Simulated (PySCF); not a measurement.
Compound: CH9PSiSn.
Numbering: `[SiH3:1][CH2:2][SnH2:3][PH2:4]` (hydrogens: H5, H6, H7 on Si1; H8, H9 on C2; H10, H11 on Sn3; H12, H13 on P4)

Computed by this run: PBE0-D3(BJ)/def2-SVP geometry optimisation, gas phase, def2 core potentials past Kr (PySCF 2.14.0); density fitting, grid level 1; the optimiser is geomeTRIC in internal coordinates, started from a GFN2-xTB structure with every atom displaced at random (about 0.01 Å).

Step 0: E = -24166.7905 eV
```
atom  x, y, z in Å  |  force x, y, z in eV/Å
Si1    -2.0171    0.1139    0.6599   -0.018  -0.145  -1.098
C2     -0.8530   -0.9053   -0.3931    0.691   0.639   0.688
Sn3     0.9781    0.1340   -0.9337    0.072  -0.335   0.084
P4      2.2502    0.9645    1.0864   -2.513   0.550   0.973
H5     -1.3876    0.4862    1.9041    0.424   0.245   0.900
H6     -3.2304   -0.6685    0.9115   -0.540  -0.243   0.227
H7     -2.3913    1.3422   -0.0846   -0.091   0.228  -0.039
H8     -1.3086   -1.2024   -1.3221   -0.426  -0.255  -0.736
H9     -0.5737   -1.8018    0.1623    0.129  -0.363   0.102
H10     0.6235    1.4633   -1.8985   -0.241   0.548  -0.191
H11     1.9176   -0.8381   -1.9859    0.124  -0.237   0.072
H12     2.6250   -0.3058    1.4808    0.346  -1.006   0.308
H13     3.3731    1.2009    0.4026    2.043   0.374  -1.291
```

**Question.** Estimate the geometry and energy of step 1. (The exact step hangs on the optimiser's Hessian estimate; all steps are aligned on step 0, rigid shifts and turns removed.)

**Answer.** E = -24167.0028 eV, largest force 0.653 eV/Å
```
atom  x, y, z in Å  |  force x, y, z in eV/Å
Si1    -2.0100    0.1060    0.6383    0.047   0.103   0.227
C2     -0.8098   -0.8887   -0.4008   -0.148  -0.103  -0.220
Sn3     0.9919    0.1564   -0.9782    0.018   0.048  -0.281
P4      2.1571    0.9573    1.1118    0.576  -0.047  -0.305
H5     -1.3563    0.4828    1.9370   -0.047  -0.017  -0.078
H6     -3.2627   -0.6520    0.9593    0.046  -0.031  -0.047
H7     -2.4049    1.3694   -0.0590    0.017  -0.015  -0.036
H8     -1.3029   -1.2090   -1.3393    0.072   0.024   0.126
H9     -0.5084   -1.8032    0.1375    0.006   0.037  -0.011
H10     0.5771    1.5474   -1.9464    0.096  -0.293   0.209
H11     1.9785   -0.9346   -1.9092   -0.136   0.193   0.131
H12     2.5743   -0.3742    1.4832   -0.053   0.241  -0.113
H13     3.3819    1.2256    0.3554   -0.494  -0.140   0.397
```

The energy changes by -0.2123 eV. The first-order estimate −F·Δx gives -0.6379 eV and the mean of the old and new forces, exact on a quadratic surface, -0.2357 eV. The step makes an angle of 57° with the force vector and moves no atom by more than 0.137 Å.

What follows is the cost of the whole optimisation. Time: 68 s of wall time; peak memory 0.53 GiB. Hardware: one thread, Intel Xeon Platinum 8175M at 2.50 GHz (x86_64), shared host with 32 logical CPUs at a one-minute load of 27.
